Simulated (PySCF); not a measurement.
**Ds⁶⁶⁺: ionisation energy**

Ds⁶⁶⁺ [Kr] 4d8 (3F) → Ds⁶⁷⁺ [Kr] 4d7 (4F), as a difference of total energies. Computed with PySCF 2.14 in an uncontracted even-tempered set (17 s from 11 bohr⁻², ratio 2.5; 14 p from 15 bohr⁻², ratio 2.5; 8 d from 15 bohr⁻², ratio 2.5; 4 f from 67 bohr⁻², ratio 2.7; 3 g from 100 bohr⁻², ratio 2.7), with the spin-free X2C one-electron Hamiltonian (Gaussian nucleus). Correlated levels: outer shells: [Ar] 3d10 frozen; virtual orbitals above 40 to 60 times the deepest correlated orbital energy dropped. The calculations carry no spin-orbit coupling.

| method | ionisation energy (eV) |
| --- | --- |
| UHF | 4829.7 |
| LDA | 4831.6 |
| PBE | 4831.8 |
| PBE0 | 4831.8 |
| r2SCAN | 4832.4 |
| revPBE | 4831.8 |
| r2SCANh | 4832.3 |
| MP2 (outer shells) | 4830.1 |
| SCS-MP2 (outer shells) | 4830.1 |

Spin-orbit coupling is strong in these open shells (close to jj coupling). The scalar numbers leave it out and a first-order estimate fails, so it can dominate the gap to the real levels.

Breit and QED terms and the two-electron picture change are absent.

For comparison: 4770 ± 40 eV (theoretical estimate listed by NIST; NIST Atomic Spectra Database, ionization energies).
